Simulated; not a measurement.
`CS[SiH2]O` + `PS` → `O[SiH2]PS` + CH₃SH  (ligand exchange at the Si–S bond)

Gas-phase electronic energies from the program, PBE0-D4/def2-TZVP geometries. CCSD(T)/CBS adds triple-zeta CCSD(T) − MP2 to the extrapolated MP2 energy (def2 sets, frozen cores). This one scheme is used for every species. Functionals use def2-TZVPP. One conformer a species, not always the lowest.

Question: Is it downhill or uphill in electronic energy at CCSD(T)/CBS, and by how much? (Best estimate.)

Answer: Computed: Uphill: ΔE = +0.47 eV.

Question: What do these levels give: BLYP-D4, r2SCANh-D4, CAM-B3LYP-D4, BHLYP, MP2/def2-SVP, SCS-MP2/def2-TZVPP? (Estimate.)

Answer: The calculation gave: BLYP-D4 0.44, r2SCANh-D4 0.47, CAM-B3LYP-D4 0.48, BHLYP 0.51, MP2/def2-SVP 0.47, SCS-MP2/def2-TZVPP 0.51 eV.

Largest T1 diagnostic among the species: 0.013.

From BLYP to BHLYP (50 % exact exchange), in def2-TZVPP and without D4, ΔE moves by +0.04 eV. In def2-TZVPP, CCSD(T) changes the Hartree–Fock value by −0.08 eV (the triples alone add −0.01 eV) and MP2 changes it by −0.05 eV. Leaving LDA and LC-ωPBE aside and taking each functional with its dispersion term where it has one, the values, not all of them listed here, spread over 0.08 eV, from revPBE-D4 to B2PLYP.

Wall-clock times of runs on species here (5 to 10 atoms): CCSD(T)/def2-SVP single point (4 runs), 0.2 to 4.3 s each; PBE0-D4/def2-TZVP vibrational analysis (4 runs), 7.5 s to 3 min each. They ran on 2 to 4 threads of various Arm Neoverse and Intel Xeon processors. The hosts were shared, and the program was a development build.
